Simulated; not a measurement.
Ni IV, 25 electrons, occupied as [Ne] 3s1.75 3p6 3d7 4s0.25 (fractional occupations, a model configuration). All-electron calculation, Dirac Kohn-Sham, BP86, spin-unpolarised, spherical densities, point nucleus; open shells fill j = l - 1/2 first. Program: a radial shooting solver on a logarithmic mesh with Libxc functionals.

Unscreened Slater integrals over Kohn-Sham orbitals (cm^-1). Large and small components are both included.

\begin{tabular}{lr}
integral & value \\ \hline
F0(4s1/2,4s1/2) & 94279 \\
F0(4s1/2,3d5/2) & 117850 \\
G2(4s1/2,3d5/2) & 13925 \\
F0(4s1/2,3d3/2) & 117920 \\
G2(4s1/2,3d3/2) & 13807 \\
F0(4s1/2,3p3/2) & 119820 \\
G1(4s1/2,3p3/2) & 8803.7 \\
F0(3d5/2,3d5/2) & 229170 \\
F2(3d5/2,3d5/2) & 106980 \\
F4(3d5/2,3d5/2) & 66736 \\
F0(3d5/2,3d3/2) & 229690 \\
F2(3d5/2,3d3/2) & 107210 \\
G2(3d5/2,3d3/2) & 107100 \\
G4(3d5/2,3d3/2) & 66813 \\
F0(3d5/2,3p3/2) & 241800 \\
F2(3d5/2,3p3/2) & 114920 \\
G1(3d5/2,3p3/2) & 141710 \\
G3(3d5/2,3p3/2) & 86355 \\
F0(3d3/2,3d3/2) & 230210 \\
F2(3d3/2,3d3/2) & 107440 \\
F0(3d3/2,3p3/2) & 242370 \\
F2(3d3/2,3p3/2) & 115170 \\
G1(3d3/2,3p3/2) & 141920 \\
G3(3d3/2,3p3/2) & 86493 \\
F0(3p3/2,3p3/2) & 257710 \\
F2(3p3/2,3p3/2) & 128960 \\
\end{tabular}

Cost: the calculation behind this took 0.1 s (wall time) on one thread (processor not recorded).
